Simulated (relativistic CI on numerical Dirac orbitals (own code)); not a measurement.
## Mt XII: computed level list

These numbers are calculated, not measured: Dirac-Coulomb-Breit CI, separate exchange-only KLI orbitals for each configuration, QED by a radiative potential, unscaled Slater integrals (own radial code, finite nucleus).

CI space (outside the closed core [Xe] 4f14): 5d¹⁰5f¹²6s²6p⁶, 5d¹⁰5f¹⁴6s²6p⁴, 5d¹⁰5f¹³6s²6p⁵, 5d¹⁰5f¹²6s²6p⁵6d, 5d¹⁰5f¹⁴6s6p⁵, 5d¹⁰5f¹⁴6p⁶, 5d¹⁰5f¹³6s²6p⁴6d, 5d¹⁰5f¹³6s6p⁶, 5d¹⁰5f¹⁰6s²6p⁶6d², 5d¹⁰5f¹³6s²6p⁴7s, 5d¹⁰5f¹¹6s²6p⁶6d, 5d¹⁰5f¹²6s6p⁶6d, 5d¹⁰5f¹²6s²6p⁵7s, 5d¹⁰5f¹¹6s²6p⁶5g, 5d¹⁰5f¹³6s²6p⁴7p, 5d¹⁰5f¹³6s6p⁵6d, 5d¹⁰5f¹¹6s²6p⁶7s, 5d¹⁰5f¹²6s²6p⁵6g, 5d¹⁰5f¹³6s6p⁵7s, 5d¹⁰5f¹³6s²6p⁴5g, 5d¹⁰5f¹²6s6p⁶6f, 5d⁹5f¹³6s²6p⁶, 5d¹⁰5f¹³6s6p⁵7p, 5d¹⁰5f¹³6s²6p⁴6g, 5d¹⁰5f¹³6s6p⁵6f, 5d¹⁰5f¹³6p⁶6d, 5d¹⁰5f¹²6s²6p⁵8s, 5d⁹5f¹⁴6s²6p⁵, 5d¹⁰5f¹²6s6p⁶7s, 5d¹⁰5f¹¹6s²6p⁶8s, 5d¹⁰5f¹³6p⁶7s, 5d⁸5f¹⁴6s²6p⁶, 5d¹⁰5f¹³6p⁶7p, 5d¹⁰5f¹¹6s²6p⁶9s, 5d⁹5f¹⁴6s6p⁶, 5d¹⁰5f¹³6p⁶5g. Levels of other configurations are missing.

The lowest level is 5d¹⁰5f¹⁴6s²6p⁴ ³P2, with 69 % of that term; Hund's rules for 5d¹⁰5f¹⁴6s²6p⁴ give ³P with J = 2, in agreement.

| No. | Configuration | Term | J | E (cm⁻¹) | % | Next component (%) | jj configuration (%) |
| --- | --- | --- | --- | --- | --- | --- | --- |
| 1 | 5d¹⁰5f¹⁴6s²6p⁴ | ³P | 2 | 0 | 69 | 31 ¹D | 6p3/2^2 (99) |
| 2 | 5d¹⁰5f¹⁴6s²6p⁴ | ¹S | 0 | 26665 | 63 | 36 ³P | 6p3/2^2 (99) |
| 3 | 5d¹⁰5f¹³6s²6p⁵ | ³F | 4 | 122453 | 76 | 14 ¹G | 5f7/2^7 6p3/2^3 (98) |
| 4 | 5d¹⁰5f¹³6s²6p⁵ | ¹F | 3 | 122786 | 50 | 36 ³D | 5f7/2^7 6p3/2^3 (99) |
| 5 | 5d¹⁰5f¹³6s²6p⁵ | ³G | 5 | 126636 | 100 |  | 5f7/2^7 6p3/2^3 (100) |
| 6 | 5d¹⁰5f¹³6s²6p⁵ | ¹D | 2 | 141594 | 56 | 36 ³D | 5f7/2^7 6p3/2^3 (99) |
| 7 | 5d¹⁰5f¹³6s²6p⁵ | ³F | 3 | 158624 | 55 | 21 ³G | 5f5/2^5 5f7/2^8 6p3/2^3 (99) |
| 8 | 5d¹⁰5f¹³6s²6p⁵ | ³F | 2 | 166381 | 52 | 41 ³D | 5f5/2^5 5f7/2^8 6p3/2^3 (99) |
| 9 | 5d¹⁰5f¹³6s²6p⁵ | ³G | 4 | 174337 | 51 | 48 ¹G | 5f5/2^5 5f7/2^8 6p3/2^3 (98) |
| 10 | 5d¹⁰5f¹³6s²6p⁵ | ³D | 1 | 176001 | 100 |  | 5f5/2^5 5f7/2^8 6p3/2^3 (100) |
| 11 | 5d¹⁰5f¹²6s²6p⁶ | ³H | 6 | 266053 | 96 | 4 ¹I | 5f7/2^6 (97) |
| 12 | 5d¹⁰5f¹²6s²6p⁶ | ³F | 4 | 271455 | 60 | 35 ¹G | 5f7/2^6 (99) |
| 13 | 5d¹⁰5f¹²6s²6p⁶ | ¹D | 2 | 288970 | 52 | 26 ³F | 5f7/2^6 (94) |
| 14 | 5d¹⁰5f¹²6s²6p⁶ | ³H | 5 | 303719 | 100 |  | 5f5/2^5 5f7/2^7 (100) |
| 15 | 5d¹⁰5f¹²6s²6p⁶ | ³F | 4 | 309444 | 35 | 35 ¹G | 5f5/2^5 5f7/2^7 (98) |
| 16 | 5d¹⁰5f¹²6s²6p⁶ | ³F | 3 | 311015 | 100 |  | 5f5/2^5 5f7/2^7 (100) |
| 17 | 5d¹⁰5f¹⁴6s²6p⁴ | ³P | 1 | 318572 | 88 | 12 5d¹⁰5f¹²6s²6p⁶ ³P | 6p1/2 6p3/2^3 (88) |
| 18 | 5d¹⁰5f¹²6s²6p⁶ | ³P | 0 | 318677 | 69 | 30 ¹S | 5f7/2^6 (92) |
| 19 | 5d¹⁰5f¹²6s²6p⁶ | ³P | 2 | 326138 | 54 | 28 ³F | 5f5/2^5 5f7/2^7 (74) |
| 20 | 5d¹⁰5f¹⁴6s²6p⁴ | ¹D | 2 | 335597 | 52 | 23 ³P | 6p1/2 6p3/2^3 (76) |
| 21 | 5d¹⁰5f¹²6s²6p⁶ | ¹I | 6 | 336073 | 96 | 4 ³H | 5f5/2^5 5f7/2^7 (97) |
| 22 | 5d¹⁰5f¹²6s²6p⁶ | ³P | 1 | 341995 | 88 | 12 5d¹⁰5f¹⁴6s²6p⁴ ³P | 5f5/2^5 5f7/2^7 (88) |
| 23 | 5d¹⁰5f¹²6s²6p⁶ | ³H | 4 | 346520 | 67 | 29 ¹G | 5f5/2^4 5f7/2^8 (99) |
| 24 | 5d¹⁰5f¹²6s²6p⁶ | ¹D | 2 | 365168 | 46 | 26 ³F | 5f5/2^4 5f7/2^8 (85) |
| 25 | 5d¹⁰5f¹²6s²6p⁶ | ¹S | 0 | 404957 | 69 | 30 ³P | 5f5/2^4 5f7/2^8 (92) |
| 26 | 5d¹⁰5f¹³6s²6p⁵ | ³D | 3 | 458605 | 57 | 28 ³F | 5f7/2^7 6p1/2 6p3/2^4 (99) |
| 27 | 5d¹⁰5f¹³6s²6p⁵ | ³G | 4 | 465200 | 39 | 37 ¹G | 5f7/2^7 6p1/2 6p3/2^4 (98) |
| 28 | 5f¹³6p⁴(3P)<4G°>6d | ⁵D° | 4 | 482408 | 51 | 29 ³F° | 5f7/2^7 6p3/2^2 6d3/2 (93) |
| 29 | 5f¹³6p⁴(1D)<2G°>6d | ³D° | 3 | 484729 | 42 | 28 ⁵P° | 5f7/2^7 6p3/2^2 6d3/2 (94) |
| 30 | 5d¹⁰5f¹³6s²6p⁵ | ³G | 3 | 492277 | 74 | 18 ¹F | 5f5/2^5 5f7/2^8 6p1/2 6p3/2^4 (99) |
| 31 | 5d¹⁰5f¹³6s²6p⁴6d | ³H° | 5 | 493693 | 22 | 19 ⁵G° | 5f7/2^7 6p3/2^2 6d3/2 (98) |
| 32 | 5f¹³6p⁴(3P)<4F°>6d | ⁵H° | 6 | 494512 | 27 | 24 ³H° | 5f7/2^7 6p3/2^2 6d3/2 (92) |
| 33 | 5f¹³6p⁴(3P)<2D°>6d | ³G° | 3 | 495871 | 49 | 17 ³F° | 5f7/2^7 6p3/2^2 6d3/2 (92) |
| 34 | 5f¹³6p⁴(3P)<4D°>6d | ³G° | 4 | 496367 | 31 | 18 ¹G° | 5f7/2^7 6p3/2^2 6d3/2 (90) |
| 35 | 5f¹³6p⁴(3P)<4G°>6d | ⁵F° | 5 | 496584 | 22 | 22 ³G° | 5f7/2^7 6p3/2^2 6d3/2 (89) |
| 36 | 5f¹³6p⁴(1D)<2F°>6d | ³P° | 2 | 498145 | 35 | 16 ³D° | 5f7/2^7 6p3/2^2 6d3/2 (91) |
| 37 | 5f¹³6p⁴(3P)<2D°>6d | ³P° | 0 | 498331 | 66 | 26 ¹S° | 5f7/2^7 6p3/2^2 6d3/2 (97) |
| 38 | 5f¹³6p⁴(3P)<4G°>6d | ³I° | 7 | 500174 | 37 | 26 ⁵I° | 5f7/2^7 6p3/2^2 6d3/2 (95) |
| 39 | 5f¹³6p⁴(1D)<2G°>6d | ³F° | 4 | 500770 | 24 | 20 ³G° | 5f7/2^7 6p3/2^2 6d3/2 (92) |
| 40 | 5d¹⁰5f¹³6s²6p⁴6d | ³D° | 1 | 501746 | 26 | 21 ¹P° | 5f7/2^7 6p3/2^2 6d3/2 (96) |
| 41 | 5f¹³6p⁴(1D)<2F°>6d | ³D° | 3 | 504023 | 21 | 21 ³F° | 5f7/2^7 6p3/2^2 6d3/2 (88) |
| 42 | 5f¹³6p⁴(3P)<2D°>6d | ³F° | 2 | 504644 | 39 | 21 ³D° | 5f7/2^7 6p3/2^2 6d3/2 (94) |
| 43 | 5f¹³6p⁴(3P)<4G°>6d | ⁵G° | 6 | 505859 | 31 | 29 ³H° | 5f7/2^7 6p3/2^2 6d3/2 (91) |
| 44 | 5f¹³6p⁴(3P)<4D°>6d | ³G° | 5 | 508079 | 28 | 21 ³H° | 5f7/2^7 6p3/2^2 6d3/2 (90) |
| 45 | 5f¹³6p⁴(3P)<2D°>6d | ³D° | 1 | 508171 | 38 | 22 ³P° | 5f7/2^7 6p3/2^2 6d3/2 (91) |

Energies count from the lowest computed level; ° marks odd parity. Percentages are summed over parent terms; the parents shown are those of the largest component, closed shells are left out there, and <> holds an intermediate term. Filled j subshells are mostly left out of the jj labels.

The mean weight of the leading LS term, summed over parents, in these 45 levels is 56 %, and that of the leading jj configuration (from the same eigenvectors) 94 %, so jj coupling describes them better and the LS labels are nominal.

At this charge transitions that keep the count of f electrons are usually good to a few per cent. Terms inside the open d or f shell come out 10 to 20 % too wide with unscaled integrals. Levels and lines within the n = 5 or 6 shells can be off by up to 10 % or somewhat more, and those that change n by about 2 %, since core polarisation is missing. Levels that differ in their count of f electrons can be misplaced by several ten thousand cm⁻¹, since the correlation energy of f electrons is missing or only estimated; rates across such gaps can be off by orders of magnitude. The computed lowest level isn't the tabulated ground level, which NIST ASD gives as 5f12 3H6; for such ions that label comes from theory and may be the wrong one.

LS names give the leading component of a level, which can be under half, so a name can repeat, a term be missing and a line seem to break the LS rules.

Cost: the run behind this needed 47 s of wall time on one thread (processor not recorded).
